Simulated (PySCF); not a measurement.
The aim was a calculation of Sn (SMILES [Sn]), triplet (all electrons, no relativity) with R2SCAN/3-21G (PySCF).

The PySCF input:
```python
from pyscf import gto, scf, dft

mol = gto.M(
    atom='''
Sn    0.00000000    0.00000000    0.00000000
''',
    basis='3-21g',
    spin=2,
    verbose=5,
)

mf = dft.UKS(mol)
mf.func = 'r2scan'
mf.kernel()
```

Output, abridged:

```
[-1.02032479e+03 -1.50763139e+02 -1.40601286e+02 -1.40600241e+02
 -1.40600080e+02 -2.90167999e+01 -2.47449414e+01 -2.47415367e+01
 -2.47410101e+01 -1.74988461e+01 -1.74982067e+01 -1.74978617e+01
 -1.74956320e+01 -1.74956198e+01 -4.53533458e+00 -3.12803921e+00
 -3.11822087e+00 -3.11667924e+00 -9.99036426e-01 -9.96753361e-01
 -9.95495458e-01 -9.87556050e-01 -9.87519048e-01 -3.77667832e-01
 -1.51480933e-01 -1.46894922e-01 -1.46181574e-01  1.44599682e-01
  2.06160687e-01  2.09457103e-01  2.09971600e-01]
  beta  mo_energy =
[-1.02032371e+03 -1.50762312e+02 -1.40600570e+02 -1.40599032e+02
 -1.40598794e+02 -2.90156344e+01 -2.47440360e+01 -2.47400197e+01
 -2.47393969e+01 -1.74978739e+01 -1.74971162e+01 -1.74967065e+01
 -1.74940646e+01 -1.74940499e+01 -4.53247533e+00 -3.12589568e+00
 -3.11465281e+00 -3.11288747e+00 -9.94686459e-01 -9.91845291e-01
 -9.90314414e-01 -9.80597073e-01 -9.80545165e-01 -3.41128736e-01
 -1.23379316e-01 -1.04478724e-01 -1.01513425e-01  1.70617131e-01
  2.23984539e-01  2.36471939e-01  2.38472691e-01]
multiplicity <S^2> = 2.0000574  2S+1 = 3.0000382
nelec by numeric integration = [26. 24.]
E1 = -8275.913633376234  E2 = 2282.617154043817  Ecoul = 2438.3646444035044  Exc = -155.74749035968694
cycle= 49 E= -5993.29647933242  delta_E= -2.06e-05  |g|= 0.0133  |ddm|= 0.167
  alpha mo_energy =
[-1.02032470e+03 -1.50763040e+02 -1.40600971e+02 -1.40600268e+02
 -1.40600074e+02 -2.90166969e+01 -2.47441311e+01 -2.47418424e+01
 -2.47412075e+01 -1.74982937e+01 -1.74979081e+01 -1.74974929e+01
 -1.74959939e+01 -1.74959683e+01 -4.53521535e+00 -3.12588383e+00
 -3.11928007e+00 -3.11743872e+00 -9.97304806e-01 -9.95920119e-01
 -9.94463289e-01 -9.89135938e-01 -9.88969288e-01 -3.77597395e-01
 -1.50453231e-01 -1.47361750e-01 -1.46520030e-01  1.44662911e-01
  2.06888657e-01  2.09140444e-01  2.09733279e-01]
  beta  mo_energy =
[-1.02032361e+03 -1.50762212e+02 -1.40600151e+02 -1.40599115e+02
 -1.40598830e+02 -2.90155293e+01 -2.47430964e+01 -2.47403947e+01
 -2.47396473e+01 -1.74972359e+01 -1.74967783e+01 -1.74962870e+01
 -1.74945097e+01 -1.74944800e+01 -4.53234895e+00 -3.12343935e+00
 -3.11587451e+00 -3.11377093e+00 -9.92569453e-01 -9.90858184e-01
 -9.89043940e-01 -9.82508295e-01 -9.82386971e-01 -3.41064436e-01
 -1.19341196e-01 -1.06645473e-01 -1.03107785e-01  1.70667784e-01
  2.26615160e-01  2.35037461e-01  2.37404507e-01]
multiplicity <S^2> = 2.0000565  2S+1 = 3.0000377
nelec by numeric integration = [26. 24.]
E1 = -8275.896768162293  E2 = 2282.6002446644507  Ecoul = 2438.347263629742  Exc = -155.74701896529123
cycle= 50 E= -5993.29652349784  delta_E= -4.42e-05  |g|= 0.0119  |ddm|= 0.822
SCF not converged.
SCF energy = -5993.29652349784 after 50 cycles  <S^2> = 2.0000565  2S+1 = 3.0000377
```

### Question
What went wrong, and how is it mended?

### Answer
The functional was set on a name that is no attribute, so the default LDA ran. The run doesn't converge: `SCF not converged.`. Mend: mf.xc.
```diff
 mf = dft.UKS(mol)
-mf.func = 'r2scan'
+mf.xc = 'r2scan'
 mf.kernel()
```
The mended run converges to -5998.64842 Eh.
